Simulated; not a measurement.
Valence configurations of Ts (all share [Rn]). Method: Dirac Kohn-Sham, BLYP, spin-unpolarised, spherical densities, finite nucleus; open shells are shared between the two j in proportion to 2j + 1; Fermi nuclear charge, rms radius 6.13 fm (estimated from 0.836 A^(1/3) + 0.57 fm); computed with a radial shooting solver on a logarithmic mesh with Libxc functionals. Energies are relative to 5f14 6d10 7s2 7p5; eigenvalues in eV.

valence,E (eV),e(5f5/2),e(5f7/2),e(6d3/2),e(6d5/2),e(7p1/2)
5f14 6d10 7s2 7p5,0.000,-142.13,-132.99,-33.851,-27.602,-12.347
5f14 6d9 7s2 7p6,24.012,-146.73,-137.57,-37.205,-30.742,-13.866
5f14 6d10 7s1 7p6,16.820,-144.21,-135.06,-35.663,-29.346,-13.411
5f13 6d10 7s2 7p6,135.27,-154.49,-145.15,-38.863,-32.103,-14.074
5f14 6d9.5 7s2 7p5.5,11.723,-144.43,-135.28,-35.536,-29.179,-13.112
5f14 6d10 7s1.5 7p5.5,8.339,-143.18,-134.03,-34.767,-28.484,-12.886

A standard periodic table (an extrapolation for this element) lists [Rn] 5f14 6d10 7s2 7p5 as the ground configuration; this level of theory agrees among the configurations tried. The energies are those of spherical spin-averaged densities, not of single terms.

Cost: 6 timed runs behind this took 0.23 to 0.24 s of wall time each (median 0.23 s), on one thread (processor not recorded).
